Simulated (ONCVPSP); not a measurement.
# Wu-Cohen ONCV dataset for americium, scalar-relativistic all-electron reference.

ONCVPSP 4.0.1 was run on this input:

```
# ATOM AND REFERENCE CONFIGURATION
# atsym  z   nc   nv     iexc    psfile
  Am 95.00   13    4  -118130      upf
#
#   n    l    f
    1    0    2.00
    2    0    2.00
    2    1    6.00
    3    0    2.00
    3    1    6.00
    3    2   10.00
    4    0    2.00
    4    1    6.00
    4    2   10.00
    4    3   14.00
    5    0    2.00
    5    1    6.00
    5    2   10.00
    5    3    7.00
    6    0    2.00
    6    1    6.00
    7    0    2.00
#
# PSEUDOPOTENTIAL AND OPTIMIZATION
# lmax
    3
#
#   l,   rc,      ep,       ncon, nbas, qcut
    0    2.10    0.00    4    8    5.10
    1    2.00    0.00    3    7    3.70
    2    2.30    0.32    4    7    4.10
    3    1.15    0.00    4    9    9.50
#
# LOCAL POTENTIAL
# lloc, lpopt,  rc(5),   dvloc0
    3    5    1.15    0.00
#
# VANDERBILT-KLEINMAN-BYLANDER PROJECTORs
# l, nproj, debl
    0    2    3.60
    1    2    3.10
    2    2    1.40
    3    0    3.20
#
# MODEL CORE CHARGE
# icmod, fcfact, rcfact
    3    4.75    1.10
#
# LOG DERIVATIVE ANALYSIS
# epsh1, epsh2, depsh
   -3.00    5.00    0.02
#
# OUTPUT GRID
# rlmax, drl
    6.00    0.01
#
# TEST CONFIGURATIONS
# ncnf
    4
# nvcnf
#   n    l    f
    4
    5    3    7.00
    6    0    2.00
    6    1    6.00
    7    0    1.00
#
    4
    5    3    7.00
    6    0    2.00
    6    1    6.00
    7    0    0.00
#
    4
    5    3    6.00
    6    0    2.00
    6    1    6.00
    7    0    0.00
#
    4
    5    3    5.00
    6    0    2.00
    6    1    6.00
    7    0    0.00
#
```

Command:

```bash
oncvpsp.x < Am.dat > Am.out
```

The program printed (shortened: citation, most of the input echo, consistency checks and plot data are left out):

```
ONCVPSP  (Optimized Norm-Conservinng Vanderbilt PSeudopotential)
scalar-relativistic version 4.0.1

#   n    l    f        energy (Ha)
    1    0    2.00    -4.6176188E+03
    2    0    2.00    -8.7404521E+02
    2    1    6.00    -7.1693885E+02
    3    0    2.00    -2.2291754E+02
    3    1    6.00    -1.7968162E+02
    3    2   10.00    -1.4420143E+02
    4    0    2.00    -5.7828523E+01
    4    1    6.00    -4.3736151E+01
    4    2   10.00    -3.0254833E+01
    4    3   14.00    -1.6197406E+01
    5    0    2.00    -1.2981050E+01
    5    1    6.00    -8.5537597E+00
    5    2   10.00    -4.0842427E+00
    5    3    7.00    -9.3086146E-02
    6    0    2.00    -1.8691521E+00
    6    1    6.00    -8.4080291E-01
    7    0    2.00    -1.4361810E-01

Reference configufation results
  iterations    37
  all-electron total energy (Ha)   -3.03886395D+04

Begin loop to  construct optimized pseudo wave functions
and semi-local pseudopoentials for all angular momenta

Calculating optimized projector #   1

 for l=   0

    Fraction of norm inside rc  0.933190
    Optimizing pswf for qcut=   5.10 a_B^-1,  ecut=  13.02 Ha
    Residual kinetic energy error=  7.40D-05 Ha

    Energy error per electron        Cutoff
         Ha          eV             Ha
         0.01000     0.27211        8.13
         0.00100     0.02721       10.59
         0.00010     0.00272       12.93
         0.00001     0.00027       37.44

Calculating optimized projector #   2

 for l=   0

    Fraction of norm inside rc  0.051319
    Optimizing pswf for qcut=   5.10 a_B^-1,  ecut=  13.02 Ha
    Residual kinetic energy error=  4.33D-05 Ha

    Energy error per electron        Cutoff
         Ha          eV             Ha
         0.01000     0.27211        6.17
         0.00100     0.02721        9.73
         0.00010     0.00272       12.14
         0.00001     0.00027       20.67

   Wellstate for l =  1  n =  8
     eigenvalue =   2.2592
     asymptotic potential =   2.7592
     half-point radius =  3.5714

Calculating optimized projector #   1

 for l=   1

    Fraction of norm inside rc  0.707943
    Optimizing pswf for qcut=   3.70 a_B^-1,  ecut=   6.85 Ha
    Residual kinetic energy error=  1.55D-03 Ha

    Energy error per electron        Cutoff
         Ha          eV             Ha
         0.01000     0.27211        3.85
         0.00100     0.02721       12.81
         0.00010     0.00272       43.53
         0.00001     0.00027       92.91

Calculating optimized projector #   2

 for l=   1

    Fraction of norm inside rc  0.110717
    Optimizing pswf for qcut=   3.70 a_B^-1,  ecut=   6.85 Ha
    Residual kinetic energy error=  1.25D-02 Ha

    Energy error per electron        Cutoff
         Ha          eV             Ha
         0.01000     0.27211        7.39
         0.00100     0.02721       25.63
         0.00010     0.00272       52.30
         0.00001     0.00027       75.40

WARNING wellstate: moderately localized bound state found for n= 6 l=  2
WARNING scattering state with energy  0.05000000
WARNING will be used for the first projector

   Wellstate for l =  2  n =  6
     eigenvalue =   0.0500
     asymptotic potential =   0.5500
     half-point radius =  3.7588

   Wellstate for l =  2  n =  8
     eigenvalue =   1.4500
     asymptotic potential =   1.9500
     half-point radius =  5.2756

Calculating optimized projector #   1

 for l=   2

    Fraction of norm inside rc  0.450406
    Optimizing pswf for qcut=   4.09 a_B^-1,  ecut=   8.38 Ha
    Residual kinetic energy error=  1.15D-04 Ha

    Energy error per electron        Cutoff
         Ha          eV             Ha
         0.01000     0.27211        3.95
         0.00100     0.02721        5.40
         0.00010     0.00272        9.04
         0.00001     0.00027       29.17

Calculating optimized projector #   2

 for l=   2

    Fraction of norm inside rc  0.129620
    Optimizing pswf for qcut=   4.09 a_B^-1,  ecut=   8.38 Ha
    Residual kinetic energy error=  1.93D-04 Ha

    Energy error per electron        Cutoff
         Ha          eV             Ha
         0.01000     0.27211        4.60
         0.00100     0.02721        6.07
         0.00010     0.00272       10.92
         0.00001     0.00027       25.93

Calculating optimized projector #   1

 for l=   3

    Fraction of norm inside rc  0.465045
    Optimizing pswf for qcut=   9.50 a_B^-1,  ecut=  45.12 Ha
    Residual kinetic energy error=  1.00D-02 Ha

    Energy error per electron        Cutoff
         Ha          eV             Ha
         0.01000     0.27211       45.21
         0.00100     0.02721      178.86
         0.00010     0.00272      262.41
         0.00001     0.00027      337.68

Construct Vanderbilt / Kleinmman-Bylander projectors

B matrix Hermiticity error, ll=   0
   1   2    1.7422E-04

  Orthonormal projector coefficients  1.6919E+01  1.6087E+00

B matrix Hermiticity error, ll=   1
   1   2   -4.0016E-04

  Orthonormal projector coefficients  1.3379E+01  1.9193E+00

B matrix Hermiticity error, ll=   2
   1   2   -1.0677E-04

  Orthonormal projector coefficients  7.6722E+00  5.1221E-01

Model core correction analysis
  based on d2Exc/dn_idn_j

d2excae - all-electron derivatives

   -1.419793D-02   -1.458662D-02   -1.151135D-02   -2.644702D-03
   -1.458648D-02   -2.098727D-02   -1.668593D-02   -1.223853D-03
   -1.151116D-02   -1.668588D-02   -1.870244D-02   -3.195466D-03
   -2.643653D-03   -1.223839D-03   -3.194972D-03   -2.690448D-02

d2excps - pseudofunction derivatives with no core correction

   -2.655586D-02   -2.352918D-02   -1.636390D-02   -3.328007D-03
   -2.352870D-02   -2.604232D-02   -1.890999D-02   -1.661713D-03
   -1.636392D-02   -1.890994D-02   -1.941386D-02   -3.398382D-03
   -3.326999D-03   -1.661418D-03   -3.397889D-03   -2.693315D-02

rms 2nd derivative error    4.981843E-03

rmatch, rhocmatch    1.0882    8.5220

Teter function model core charge with specified parameters

d2excps - pseudofunction derivatives with core correction

   -2.081147D-02   -1.966416D-02   -1.477303D-02   -2.990299D-03
   -1.966407D-02   -2.196887D-02   -1.763908D-02   -1.307012D-03
   -1.477291D-02   -1.763908D-02   -1.888771D-02   -3.291934D-03
   -2.989262D-03   -1.307005D-03   -3.291440D-03   -2.690208D-02

rms 2nd derivative error    2.734799E-03

Pseudoatom total energy  -83.739817

Diagnostic tests using Vanderbilt-Kleinman-Bylander pseudopotentials
  1 or more projectors used as specified by nproj input data

   l    rcore       rmatch      e in        delta e   norm test  slope test

   0   2.1013231   2.1651238  -1.8691521   0.0000007   1.0001595   1.0001553
   0   2.1013231   2.1651238  -0.1436181   0.0000020   1.0000341   1.0000289

   1   2.0031293   2.0639487  -0.8408029   0.0000997   1.0005131   1.0006720
   1   2.0031293   2.0639487   2.2591971   0.0002185   1.0002229   1.0002229

   2   2.3123870   2.3825961   0.0500000   0.0000020   1.0000776   1.0000776
   2   2.3123870   2.3825961   1.4500000  -0.0000006   1.0003393   1.0003393

   3   1.1553000   1.1903774  -0.0930861   0.0000596   1.0000249   0.9999256

 Testing for bound ghosts
   n   l    E NL Schr. Eq   E Basis Diag.   E Cutoff

       0                      -20.439809     59.88  WARNING - GHOST(-)
   1   0       -1.869151       -1.866789     59.88
   2   0       -0.143616       -0.106445     59.88

       1                       -1.042384     55.47  WARNING - GHOST(-)
   2   1       -0.840703       -0.839775     55.47

   3   2       -0.043991       -0.028867     48.09

 Testing for highly-localized positive-energy ghosts
       l    <radius>/rc     E Basis Diag.   E Cutoff

       0        0.912330        3.991120     59.88  WARNING - GHOST(+)

       2        0.315728        2.419380     48.09  WARNING - GHOST(+)

Test configuration 0

   n   l     f        eae           eps        diff
   1   0  2.0000-4617.61877205
   2   0  2.0000 -874.04520729
   2   1  6.0000 -716.93884986
   3   0  2.0000 -222.91753773
   3   1  6.0000 -179.68161833
   3   2 10.0000 -144.20142552
   4   0  2.0000  -57.82852299
   4   1  6.0000  -43.73615112
   4   2 10.0000  -30.25483327
   4   3 14.0000  -16.19740600
   5   0  2.0000  -12.98104972
   5   1  6.0000   -8.55375967
   5   2 10.0000   -4.08424269
   5   3  7.0000   -0.09308615   -0.09302659    5.96D-05
   6   0  2.0000   -1.86915207   -1.86915134    7.33D-07
   6   1  6.0000   -0.84080291   -0.84070324    9.97D-05
   7   0  2.0000   -0.14361810   -0.14361608    2.02D-06

    Total energies and differences
      AE_ref= -3.03886395D+04  AE_tst= -3.03886395D+04  dif=  0.00D+00
      PS_ref= -8.37398169D+01  PS_tst= -8.37398169D+01  dif= -1.28D-13
      PSP excitation error=  1.28D-13

Test configuration 1

   n   l     f        eae           eps        diff
   1   0  2.0000-4617.85001930
   2   0  2.0000 -874.27537534
   2   1  6.0000 -717.16905554
   3   0  2.0000 -223.14672223
   3   1  6.0000 -179.91080100
   3   2 10.0000 -144.43064155
   4   0  2.0000  -58.05786004
   4   1  6.0000  -43.96551301
   4   2 10.0000  -30.48418657
   4   3 14.0000  -16.42665479
   5   0  2.0000  -13.21050180
   5   1  6.0000   -8.78345668
   5   2 10.0000   -4.31445449
   5   3  7.0000   -0.32425827   -0.32432029   -6.20D-05
   6   0  2.0000   -2.10269488   -2.10250770    1.87D-04
   6   1  6.0000   -1.07462108   -1.07437162    2.49D-04
   7   0  1.0000   -0.33011963   -0.33010441    1.52D-05

    Total energies and differences
      AE_ref= -3.03886395D+04  AE_tst= -3.03884043D+04  dif=  2.35D-01
      PS_ref= -8.37398169D+01  PS_tst= -8.35044618D+01  dif=  2.35D-01
      PSP excitation error= -1.78D-04

Test configuration 2

   n   l     f        eae           eps        diff
   1   0  2.0000-4618.11785523
   2   0  2.0000 -874.54167662
   2   1  6.0000 -717.43539688
   3   0  2.0000 -223.41168334
   3   1  6.0000 -180.17575684
   3   2 10.0000 -144.69564360
   4   0  2.0000  -58.32300790
   4   1  6.0000  -44.23068672
   4   2 10.0000  -30.74934379
   4   3 14.0000  -16.69167123
   5   0  2.0000  -13.47570362
   5   1  6.0000   -9.04893774
   5   2 10.0000   -4.58052008
   5   3  7.0000   -0.59033502   -0.59061598   -2.81D-04
   6   0  2.0000   -2.37221206   -2.37185857    3.53D-04
   6   1  6.0000   -1.34221162   -1.34177174    4.40D-04

    Total energies and differences
      AE_ref= -3.03886395D+04  AE_tst= -3.03879725D+04  dif=  6.67D-01
      PS_ref= -8.37398169D+01  PS_tst= -8.30723885D+01  dif=  6.67D-01
      PSP excitation error= -4.62D-04

Test configuration 3

psatom: WARNING lschvkbb convergence error n,l,iter=   4   3   3
ea(ii),et,emin,emax -9.302659E-02 -1.023293E-01 -1.023293E-01 -1.023293E-01
run_config: WARNING for fully non-local PS atom, stg. 1
 WARNING no output for configuration 4

Test configuration 4

psatom: WARNING lschvkbb convergence error n,l,iter=   4   3   3
ea(ii),et,emin,emax -9.302659E-02 -1.023293E-01 -1.023293E-01 -1.023293E-01
run_config: WARNING for fully non-local PS atom, stg. 1
 WARNING no output for configuration 5
```

Note: ghosts flagged at negative energy: s at -556.2 eV, p at -28.4 eV; GHOST(+) flagged for d at 65.8 eV, s at 108.6 eV. A true bound ghost makes a file unfit for plane-wave use.

The run took about 4.7 s on one core of a shared server CPU.
